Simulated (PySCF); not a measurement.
**NMR parameters of Hf(boratabenzene)Cl3**

Hf(boratabenzene)Cl3, C5H6BCl3Hf, point group C1.

Geometry:
```tsv
atom	x (Å)	y (Å)	z (Å)
Hf1	0.107	-0.029	-1.419
B2	0.003	-1.515	0.847
C3	1.246	-0.638	0.839
C4	1.144	0.763	0.812
C5	-0.100	1.411	0.688
C6	-1.302	0.665	0.636
C7	-1.297	-0.733	0.663
H8	0.044	-2.719	0.855
H9	2.260	-1.049	0.852
H10	2.045	1.384	0.814
H11	-0.142	2.499	0.618
H12	-2.236	1.220	0.503
H13	-2.264	-1.231	0.541
Cl14	2.298	-0.010	-2.261
Cl15	-0.926	1.808	-2.467
Cl16	-0.913	-1.863	-2.453
```

GIAO calculations in PySCF on the PBE0-D3(BJ)/def2-SVP structure: isolated species, scalar relativity only through the core potential, equivalent atoms averaged; basis pcSseg-1 (def2-TZVP on Hf).

Problem. Give the isotropic shieldings (ppm) with B3LYP, PBE0.

Solution. 
| atoms | environment | B3LYP | PBE0 |
| --- | --- | --- | --- |
| Cl14/Cl15/Cl16 | chlorine bonded to Hf | 476 | 502 |
| C4/C6 | carbon bonded to 2 C, Hf, H | 33.3 | 39.3 |
| C3/C7 | carbon bonded to C, B, Hf, H | 34.9 | 40.5 |
| C5 | carbon bonded to 2 C, Hf, H | 55.6 | 61.6 |
| B2 | boron bonded to 2 C, Hf, H | 62.1 | 66.0 |
| H10/H12 | hydrogen on a carbon bonded to 2 C, Hf | 23.67 | 23.42 |
| H9/H13 | hydrogen on a carbon bonded to C, B, Hf | 23.91 | 23.61 |
| H11 | hydrogen on a carbon bonded to 2 C, Hf | 24.38 | 24.11 |
| H8 | hydrogen on a boron bonded to 2 C, Hf | 25.53 | 25.23 |
| HOMO–LUMO gap (eV) | – | 4.85 | 5.23 |

Problem. And the chemical shifts, against references computed in the same way?

Solution. 
```tsv
atoms	nucleus, reference	B3LYP	PBE0
Cl14/Cl15/Cl16	³⁵Cl, HCl	455	442
C4/C6	¹³C, TMS	145.9	145.2
C3/C7	¹³C, TMS	144.4	143.9
C5	¹³C, TMS	123.6	122.8
B2	¹¹B, BF3·OEt2	35.7	34.7
H10/H12	¹H, TMS	7.71	7.84
H9/H13	¹H, TMS	7.48	7.65
H11	¹H, TMS	7.01	7.15
H8	¹H, TMS	5.85	6.03
```

Problem. Which part of the shielding of Cl14/Cl15/Cl16 depends on the functional?

Solution. Diamagnetic: B3LYP 1150, PBE0 1149 ppm; paramagnetic: B3LYP -674, PBE0 -648 ppm. The diamagnetic part, set mainly by inner electrons, hardly moves; the paramagnetic part goes with low-lying magnetically allowed excitations and carries the spread.

Hf is described by an effective core potential, so it has no shielding of its own here; spin–orbit effects on the atoms bonded to it, which can be large, are absent, and the values of these neighbours are rough. The averaged Cl atoms aren't alike in the static structure (σ from 450 to 506 ppm); the average presumes fast exchange among these sites.

Wall times with 16 atoms in the input: B3LYP/pcSseg-1 Hf:def2-TZVP NMR shielding, 55 s; PBE0/pcSseg-1 Hf:def2-TZVP NMR shielding, 76 s. They ran on one thread of Arm Neoverse V1. The times give a sense of scale, and aren't a controlled comparison. The hosts were shared with other jobs.
